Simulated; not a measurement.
The same path of ClH3Sn (5 atoms, charge 0, multiplicity 1) was run 3 times with different band settings. Lost on the way: Sn1–H2, Sn1–Cl3. Made: H2–Cl3.

The calculation used an electronic-structure code, RKS revPBE-D4/def2-mTZVP.

Relaxed end points:

```xyz
5
Properties=species:S:1:pos:R:3
Sn 0.166 0.000 0.287
H -0.012 0.000 1.999
Cl 2.511 0.000 -0.121
H -0.436 1.434 -0.448
H -0.436 -1.434 -0.448
```

```xyz
5
Properties=species:S:1:pos:R:3
Sn -0.981 0.000 0.115
H 1.729 0.000 2.261
Cl 1.929 0.000 0.970
H -0.442 1.277 -1.039
H -0.442 -1.277 -1.039
```

Common settings: movable images 9; climbing image yes; spring 5.0 eV/Å²; force threshold 0.05 eV/Å; iteration limit 60; end points relaxed.

| run | optimiser | start path |
| --- | --- | --- |
| 1 | quadratic models (default) | through a guess of the saddle point |
| 2 | lbfgs | through a guess of the saddle point |
| 3 | quadratic models (default) | straight line |

Task: What does each run give, and how far can it be trusted?

Result: Run 1: converged after 10 iterations, highest image 1.804 eV above the first end. A vibrational analysis at the climbing image gives one clearly imaginary mode, 821i cm⁻¹: a first-order saddle point.
Run 2: converged after 30 iterations, highest image 1.804 eV above the first end. Another band between the same ends (9 images) ends at a top of the same energy, where a vibrational analysis finds 1 clearly imaginary mode.
Run 3: converged after 7 iterations, highest image 1.804 eV above the first end. Another band between the same ends (9 images) ends at a top of the same energy, where a vibrational analysis finds 1 clearly imaginary mode.
The orbitals stay closed-shell, which can raise the energy where a bond breaks towards radicals; this wasn't checked here.

Wall time of the runs: revPBE-D4/def2-mTZVP relaxation (2 runs, 5 atoms), 7.1 to 13 s each; revPBE-D4/def2-mTZVP vibrational analysis, 14 s; revPBE-D4/def2-mTZVP path search (3 runs, 5 atoms), 84 s to 4.8 min each. They ran on one thread of Arm Neoverse V2. Launch command: `dft run input.yaml --threads 1 --pin off --max-ram 2048MiB --backend cpu --events-out ev --progress --plain --runs-dir out`. This isn't a like-for-like benchmark. The hosts were shared, and the program was a development build.
